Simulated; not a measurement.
Reaction (redistribution): `C[CH2][Al]([CH3])[F]` + `[OH][Al-]1([F])[O]C(C(F)(F)F)=CC(C(F)(F)F)=[O+]1` → `[CH3][Al-]1([F])[O]C(C(F)(F)F)=CC(C(F)(F)F)=[O+]1` + `C[CH2][Al]([OH])[F]`

Computed with an electronic-structure code on PBE0-D4/def2-TZVP structures; ΔE is electronic, products minus reactants. CCSD(T)/CBS adds triple-zeta CCSD(T) − MP2 to the extrapolated MP2 energy (def2 sets, frozen cores). One conformer a species, not always the lowest.

`C[CH2][Al]([CH3])[F]`:

```xyz
13

C     1.423    0.816   -0.726
C    -0.080    1.018   -0.919
Al   -1.227   -0.155    0.139
C    -0.610   -1.530    1.367
F    -2.864    0.051   -0.031
H     2.013    1.499   -1.345
H     1.733   -0.200   -0.986
H     1.726    0.980    0.311
H    -0.358    2.055   -0.693
H    -0.350    0.889   -1.975
H    -1.435   -2.091    1.811
H    -0.025   -1.091    2.183
H     0.053   -2.241    0.863
```

`[OH][Al-]1([F])[O]C(C(F)(F)F)=CC(C(F)(F)F)=[O+]1`:

Z-matrix (Å, degrees):
```
Al
F 1 1.648
O 1 1.826 2 108.5
O 1 1.826 2 108.5 3 -100.9
O 1 1.684 2 123.0 3 129.5
C 3 1.259 1 126.8 2 -112.8
C 4 1.259 1 126.8 2 112.8
H 5 0.954 1 125.2 2 0.0
C 6 1.535 3 113.7 1 -179.0
C 6 1.388 3 126.4 1 1.1
C 7 1.535 4 113.7 1 179.0
F 9 1.331 6 111.8 3 -179.8
F 9 1.328 6 109.7 3 -59.5
F 9 1.328 6 109.7 3 59.9
H 10 1.077 6 120.2 3 -180.0
F 11 1.331 7 111.8 4 -180.0
F 11 1.328 7 109.7 4 59.8
F 11 1.328 7 109.8 4 -59.6
```

`[CH3][Al-]1([F])[O]C(C(F)(F)F)=CC(C(F)(F)F)=[O+]1`:

```xyz
20

C     2.624    1.168    1.598
Al    1.815   -0.026    0.318
F     2.690   -1.126   -0.555
O     0.757    0.845   -0.919
C    -0.434    0.566   -1.215
C    -0.991    1.392   -2.383
F    -0.978    2.682   -2.062
F    -2.240    1.047   -2.684
F    -0.236    1.215   -3.461
C    -1.246   -0.366   -0.581
C    -0.761   -1.067    0.516
C    -1.678   -2.047    1.261
F    -2.877   -2.136    0.690
F    -1.842   -1.637    2.515
F    -1.130   -3.256    1.277
O     0.392   -0.977    1.012
H     1.887    1.821    2.074
H     3.133    0.615    2.392
H     3.372    1.811    1.125
H    -2.256   -0.522   -0.919
```

`C[CH2][Al]([OH])[F]`:

```xyz
11

C    -0.307   -0.323    1.467
C    -0.316    0.774    0.403
Al    0.302    0.242   -1.358
O     0.801   -1.345   -1.657
F     0.351    1.333   -2.600
H     0.696   -0.723    1.626
H    -0.669    0.048    2.431
H    -0.940   -1.167    1.183
H     0.294    1.627    0.723
H    -1.325    1.189    0.286
H     1.113   -1.656   -2.505
```

```csv
level,ΔE (kcal/mol)
HF/def2-TZVPP,-1.5
MP2/def2-QZVPP,-2.6
```

Task: What does CCSD(T)/CBS give? (An estimate is asked.)

Result: The calculation gave: -2.3 kcal/mol. The listed levels differ from it by 0.8, -0.3 kcal/mol.

Largest T1 diagnostic among the species: 0.015.

In def2-TZVPP, CCSD(T) changes the Hartree–Fock value by −0.9 kcal/mol (the triples alone add −0.2 kcal/mol) and MP2 changes it by −1.2 kcal/mol. Leaving LDA and LC-ωPBE aside and taking each functional with its dispersion term where it has one, the values, not all of them listed here, spread over 0.7 kcal/mol, from BLYP-D4 to r2SCAN0-D4.

CCSD(T)/CBS has its own doubt, a few kJ/mol and more with outer-core shells, so smaller differences from it don't rank the levels.

Wall times of runs on species here (11 to 20 atoms): BLYP-D4/def2-TZVPP single point (4 runs), 1.7 to 3.8 s each on 4 to 11 threads, plus one NVIDIA H100 GPU for 2 of the runs; PBE0-D4/def2-TZVPP single point (4 runs), 2 to 5 s each on 4 to 11 threads, plus one NVIDIA H100 GPU for 2 of the runs; r2SCAN0-D4/def2-TZVPP single point (4 runs), 2.3 to 6.5 s each on 4 to 11 threads, plus one NVIDIA H100 GPU for 2 of the runs; MP2/def2-QZVPP single point (4 runs), 6 to 28 s each on 4 to 11 threads, plus one NVIDIA H100 GPU for 2 of the runs; CCSD(T)/def2-TZVPP single point (4 runs), 96 s to 4.1 min each on 4 to 11 threads, plus one NVIDIA H100 GPU for 2 of the runs; PBE0-D4/def2-TZVP vibrational analysis (2 runs), 1.8 to 3.3 min each on 4 threads. They ran on AMD EPYC 7R13 or Arm Neoverse V2 (where recorded). Some hosts were shared, so the times are rough. The program was a development build.
